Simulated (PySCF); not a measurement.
PySCF input (M06-L/def2-TZVPD):

```python
from pyscf import gto, scf, dft

mol = gto.M(
    atom='''
    N    -0.99925183   -0.58404635    0.01476071
    N     0.98020722   -0.61545350    0.01558941
    O    -1.20182693    0.54398221   -0.01378481
    O     1.21849096    0.50558016   -0.01277155
    ''',
    basis='def2-tzvpd',
    charge=0,
    spin=0,
    verbose=4,
)

mf = dft.RKS(mol, xc='m06l').density_fit(auxbasis='def2-universal-jkfit')
mf.grids.level = 4
mf.conv_tol = 1e-9
mf.max_cycle = 100
mf.max_memory = 1500
mf.kernel()
if not mf.converged:
    mf = mf.newton()
    mf.kernel(mf.make_rdm1())
mf.analyze()
```

Output:

```
PySCF version 2.14.0

[INPUT] verbose = 4
[INPUT] num. atoms = 4
[INPUT] num. electrons = 30
[INPUT] charge = 0
[INPUT] spin (= nelec alpha-beta = 2S) = 0
[INPUT] symmetry False subgroup None
[INPUT] Mole.unit = angstrom
[INPUT] Symbol           X                Y                Z      unit          X                Y                Z       unit  Magmom
[INPUT]  1 N     -0.999251830000  -0.584046350000   0.014760710000 AA   -1.888312288170  -1.103687645552   0.027893699304 Bohr   0.0
[INPUT]  2 N      0.980207220000  -0.615453500000   0.015589410000 AA    1.852323191121  -1.163038557405   0.029459715344 Bohr   0.0
[INPUT]  3 O     -1.201826930000   0.543982210000  -0.013784810000 AA   -2.271123746827   1.027977393536  -0.026049515579 Bohr   0.0
[INPUT]  4 O      1.218490960000   0.505580160000  -0.012771550000 AA    2.302614199658   0.955408036414  -0.024134731686 Bohr   0.0

nuclear repulsion = 102.770897914625
number of shells = 54
number of NR pGTOs = 214
number of NR cGTOs = 154
basis = def2-tzvpd
ecp = {}

******** <class 'pyscf.df.df_jk.DFRKS'> ********
method = DFRKS
initial guess = minao
damping factor = 0
level_shift factor = 0
DIIS = <class 'pyscf.scf.diis.CDIIS'>
diis_start_cycle = 1
diis_space = 8
diis_damp = 0
SCF conv_tol = 1e-09
SCF conv_tol_grad = None
SCF max_cycles = 100
direct_scf = False
XC library pyscf.dft.libxc version 7.1.2
    S. Lehtola, C. Steigemann, M. J. T. Oliveira, and M. A. L. Marques,  SoftwareX 7, 1–5 (2018)
XC functionals = m06l
    Y. Zhao and D. G. Truhlar,  J. Chem. Phys. 125, 194101 (2006)
    Y. Zhao and D. G. Truhlar,  J. Chem. Phys. 125, 194101 (2006)
    Y. Zhao and D. G. Truhlar,  Theor. Chem. Acc. 120, 215 (2008)
radial grids:
    Treutler-Ahlrichs [JCP 102, 346 (1995); DOI:10.1063/1.469408] (M4) radial grids

becke partition: Becke, JCP 88, 2547 (1988); DOI:10.1063/1.454033
pruning grids: <function nwchem_prune>
grids dens level: 4
symmetrized grids: False
atomic radii adjust function: <function treutler_atomic_radii_adjust>
small_rho_cutoff = 0
Set gradient conv threshold to 3.16228e-05
Initial guess from minao.
tot grids = 112272
init E= -260.410361776155
  HOMO = -0.180025296255726  LUMO = -0.152683988909199  gap/eV = 0.74399
cycle= 1 E= -259.762956315599  delta_E= 0.647  |g|= 0.788  |ddm|= 2.06
  HOMO = -0.15202749574926  LUMO = -0.133639825416373  gap/eV = 0.50035
cycle= 2 E= -258.557693233118  delta_E= 1.21  |g|= 2.68  |ddm|= 1.71
  HOMO = -0.168837497379239  LUMO = -0.145896302390244  gap/eV = 0.62426
cycle= 3 E= -259.867084250872  delta_E= -1.31  |g|= 0.0953  |ddm|=  1.2
[...]
cycle= 11 E= -259.868940117717  delta_E= -2.44e-10  |g|= 1.83e-05  |ddm|= 3.93e-05
  HOMO = -0.175648404473442  LUMO = -0.151405891407902  gap/eV = 0.65967
Extra cycle  E= -259.868940117164  delta_E= 5.53e-10  |g|= 5.84e-05  |ddm|= 3.41e-05
converged SCF energy = -259.868940117164
**** SCF Summaries ****
Total Energy =                        -259.868940117164470
Nuclear Repulsion Energy =             102.770897914625479
One-electron Energy =                 -558.525478592516492
Two-electron Energy =                  195.885640560726500
Two-electron Coulomb Energy =          226.638024985790167
DFT Exchange-Correlation Energy =      -30.752384425063660
HOMO-LUMO gap [eV] =                     0.659672381121294
**** MO energy ****
MO #1   energy= -19.0899402662803  occ= 2
MO #2   energy= -19.0899377357992  occ= 2
MO #3   energy= -14.3061580612586  occ= 2
MO #4   energy= -14.3061541405263  occ= 2
MO #5   energy= -1.2155501590056   occ= 2
MO #6   energy= -1.19243812412938  occ= 2
MO #7   energy= -0.671904830143134 occ= 2
MO #8   energy= -0.620439548382009 occ= 2
MO #9   energy= -0.521259460442239 occ= 2
MO #10  energy= -0.487526353786    occ= 2
MO #11  energy= -0.462119479609633 occ= 2
MO #12  energy= -0.453544696035901 occ= 2
MO #13  energy= -0.431498255987586 occ= 2
MO #14  energy= -0.379727183647496 occ= 2
MO #15  energy= -0.175648404473442 occ= 2
MO #16  energy= -0.151405891407902 occ= 0
MO #17  energy= -0.110381347963575 occ= 0
MO #18  energy= -0.0434838266462805 occ= 0
MO #19  energy= 0.0412893928445296 occ= 0
MO #20  energy= 0.0473023302510195 occ= 0
MO #21  energy= 0.0581125351367422 occ= 0
MO #22  energy= 0.070147008174445  occ= 0
MO #23  energy= 0.100759698966773  occ= 0
MO #24  energy= 0.104411811622989  occ= 0
MO #25  energy= 0.105384085837185  occ= 0
MO #26  energy= 0.136691604887496  occ= 0
MO #27  energy= 0.18585339818187   occ= 0
MO #28  energy= 0.223093794217725  occ= 0
MO #29  energy= 0.290228985630653  occ= 0
MO #30  energy= 0.30586867209472   occ= 0
MO #31  energy= 0.31737165972584   occ= 0
MO #32  energy= 0.322311925592085  occ= 0
MO #33  energy= 0.355842464378584  occ= 0
MO #34  energy= 0.359287634308977  occ= 0
MO #35  energy= 0.369230039803283  occ= 0
MO #36  energy= 0.392452190129136  occ= 0
MO #37  energy= 0.394990792986342  occ= 0
MO #38  energy= 0.407379300370648  occ= 0
MO #39  energy= 0.426302115628862  occ= 0
MO #40  energy= 0.431872258633464  occ= 0
MO #41  energy= 0.440128713027496  occ= 0
MO #42  energy= 0.445777505281705  occ= 0
MO #43  energy= 0.45238722518719   occ= 0
MO #44  energy= 0.459866884123987  occ= 0
MO #45  energy= 0.49512545822519   occ= 0
MO #46  energy= 0.506408324888436  occ= 0
MO #47  energy= 0.513451616892772  occ= 0
MO #48  energy= 0.515471305660621  occ= 0
MO #49  energy= 0.565670514337883  occ= 0
MO #50  energy= 0.580080221033263  occ= 0
MO #51  energy= 0.596844369809075  occ= 0
MO #52  energy= 0.659196702586855  occ= 0
MO #53  energy= 0.684213778641378  occ= 0
MO #54  energy= 0.68444907994847   occ= 0
MO #55  energy= 0.700962242040095  occ= 0
MO #56  energy= 0.716748811009485  occ= 0
MO #57  energy= 0.785671377724192  occ= 0
MO #58  energy= 0.79613331077564   occ= 0
MO #59  energy= 0.805801354407845  occ= 0
MO #60  energy= 0.82529862794715   occ= 0
MO #61  energy= 0.87357049175321   occ= 0
MO #62  energy= 0.881948137010732  occ= 0
MO #63  energy= 0.907360537186312  occ= 0
MO #64  energy= 1.03919732673035   occ= 0
MO #65  energy= 1.04100188375122   occ= 0
MO #66  energy= 1.10188005332377   occ= 0
MO #67  energy= 1.1739413960401    occ= 0
MO #68  energy= 1.23298982714008   occ= 0
MO #69  energy= 1.26577908327134   occ= 0
MO #70  energy= 1.27904035283036   occ= 0
MO #71  energy= 1.31733817006989   occ= 0
MO #72  energy= 1.33362741347209   occ= 0
MO #73  energy= 1.4670866346021    occ= 0
MO #74  energy= 1.57328067007874   occ= 0
MO #75  energy= 1.5982481833163    occ= 0
MO #76  energy= 1.73265263838239   occ= 0
MO #77  energy= 1.73444180744329   occ= 0
MO #78  energy= 1.75150779576253   occ= 0
MO #79  energy= 1.78904288990965   occ= 0
MO #80  energy= 1.92353973831744   occ= 0
MO #81  energy= 1.9447801638239    occ= 0
MO #82  energy= 2.014685101873     occ= 0
MO #83  energy= 2.0473186328277    occ= 0
MO #84  energy= 2.12705423028387   occ= 0
MO #85  energy= 2.16987238142373   occ= 0
MO #86  energy= 2.19718151550879   occ= 0
MO #87  energy= 2.23877929883926   occ= 0
MO #88  energy= 2.29043020941715   occ= 0
MO #89  energy= 2.31981616659477   occ= 0
MO #90  energy= 2.33366163748107   occ= 0
MO #91  energy= 2.45299869339112   occ= 0
MO #92  energy= 2.54066974993848   occ= 0
MO #93  energy= 2.73248100314104   occ= 0
MO #94  energy= 2.90541407877436   occ= 0
MO #95  energy= 2.95705687939741   occ= 0
MO #96  energy= 3.05347943174218   occ= 0
MO #97  energy= 3.09478523418605   occ= 0
MO #98  energy= 3.2141149662168    occ= 0
MO #99  energy= 3.30184348951065   occ= 0
MO #100 energy= 3.39440811102079   occ= 0
MO #101 energy= 3.73118253547003   occ= 0
MO #102 energy= 3.78822093278077   occ= 0
MO #103 energy= 3.8466621565297    occ= 0
MO #104 energy= 3.84676184293099   occ= 0
MO #105 energy= 3.85828338934507   occ= 0
MO #106 energy= 3.90549752750801   occ= 0
MO #107 energy= 3.97426999852545   occ= 0
[...]
```
